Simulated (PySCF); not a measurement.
2-bromofuran (C4H3BrO), SMILES c1ccoc1Br. Atoms are numbered in the order given.

```xyz
9

Br     0.0049     1.5237     0.0000
C     -0.1031    -0.3261     0.0000
C     -1.1731    -1.1688     0.0000
C     -0.6095    -2.4936     0.0000
C      0.7423    -2.3314     0.0000
O      1.0599    -1.0088     0.0000
H     -2.2223    -0.8813     0.0000
H     -1.1498    -3.4390     0.0000
H      1.5831    -3.0213     0.0000
```
Charge 0, spin multiplicity 1.

The structure is a stationary point at ωB97X-D3(BJ)/def2-SVP.

Calculation: HF/def2-TZVP (PySCF).

Atomic charges (e):

```
atom  meta-Löwdin    IAO
----  -----------  -----
Br1          0.02   0.07
C2           0.16   0.12
C3          -0.18  -0.21
C4          -0.17  -0.20
C5           0.09   0.06
O6          -0.31  -0.32
H7           0.13   0.16
H8           0.13   0.16
H9           0.14   0.17
```

Question: Give the Mayer and Wiberg (Löwdin basis) orders of the bonds. (An estimate is asked for; the answer gives what the named calculation found.)

Answer: 
```json
[
 {"bond": "Br1–C2", "Mayer": "1.14", "Wiberg": "1.66"},
 {"bond": "C2–C3", "Mayer": "1.71", "Wiberg": "1.80"},
 {"bond": "C3–C4", "Mayer": "1.19", "Wiberg": "1.35"},
 {"bond": "C4–C5", "Mayer": "1.78", "Wiberg": "1.86"},
 {"bond": "C2–O6", "Mayer": "1.08", "Wiberg": "1.54"},
 {"bond": "C5–O6", "Mayer": "1.03", "Wiberg": "1.50"},
 {"bond": "C3–H7", "Mayer": "0.96", "Wiberg": "0.85"},
 {"bond": "C4–H8", "Mayer": "0.96", "Wiberg": "0.85"},
 {"bond": "C5–H9", "Mayer": "0.97", "Wiberg": "0.88"}
]
```
